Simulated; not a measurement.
Reactions of `BB[SiH3]`.

Calculated with an electronic-structure code (gas phase, PBE0-D4/def2-TZVP geometries, no zero-point term in ΔE). CCSD(T)/CBS adds triple-zeta CCSD(T) − MP2 to the extrapolated MP2 energy (def2 sets, frozen cores). This one scheme is used for every species. Double bonds are as drawn, so ΔE can hold a change between cis and trans. Functionals use def2-TZVPP. def2 core potentials past Kr. For Ge, I, Se outer-core shells are correlated without core-valence functions, which leaves a few kJ/mol of doubt a bond. Scalar relativity is left out up to krypton. Each species was taken in one conformer, which may not be the lowest. Close contacts that the SMILES don't draw, and that count in the energies: H···B 1.34 Å in `BB[SiH2]O`.

```csv
reaction,PBE0-D4 (eV),HF/CBS(def2) (eV),B2PLYP (eV),CCSD(T)/CBS(def2) (eV)
`BB[SiH3]` + `C[SeH]` → `C[Se]B[SiH3]` + BH₃,-0.89,-0.87,-0.96,-1.03
`BB[SiH3]` + `F/C=C\CF` → `B/C=C/CF` + `FB[SiH3]`,-2.24,-2.50,-2.41,-2.40
`BB[SiH3]` + H₂O → `BBO` + SiH₄,-1.21,-1.56,-1.40,-1.29
`BB[SiH3]` + `OC1CC1` → `OC1([SiH3])CC1` + `BB`,0.15,0.03,0.07,0.04
`BB[SiH3]` + `C[SiH2]O[SiH2]F` → `CB[SiH3]` + `B[SiH2]O[SiH2]F`,0.44,0.35,0.43,0.40
`BB[SiH3]` + `FC#CF` → `FBB[SiH3]` + `C#CF`,-2.75,-3.01,-2.92,-2.97
`BB[SiH3]` + `FCBI` → `BBCBI` + `F[SiH3]`,-2.43,-2.71,-2.61,-2.67
`BB[SiH3]` + `[CH3][Ge]([SH])([Cl])[Cl]` → `BB([SiH3])S` + `[CH3][GeH]([Cl])[Cl]`,-0.47,-0.40,-0.47,-0.47
`BB[SiH3]` → `B[SiH2]B`,0.37,0.29,0.35,0.30
`BB[SiH3]` + `O[SiH2]O[SiH2][SiH3]` → `BB[SiH2]O` + `[SiH3]O[SiH2][SiH3]`,0.09,0.94,0.27,0.13
```

Largest T1 diagnostic: 0.016, for `BB([SiH3])S`.

Wall times of runs on species here (3 to 13 atoms): PBE0-D4/def2-TZVPP single point (29 runs), 0.2 to 6.5 s each; PBE0-D4/def2-TZVP relaxation (29 runs), 0.8 s to 4 min each; PBE0-D4/def2-TZVP vibrational analysis (25 runs), 0.8 s to 4.7 min each; CCSD(T)/def2-TZVPP single point (29 runs), 0.3 s to 6.1 min each. They ran on 2 to 4 threads of various AMD EPYC, Arm Neoverse and Intel Xeon processors (where recorded). Some hosts were shared, so the times are rough. The program was a development build.
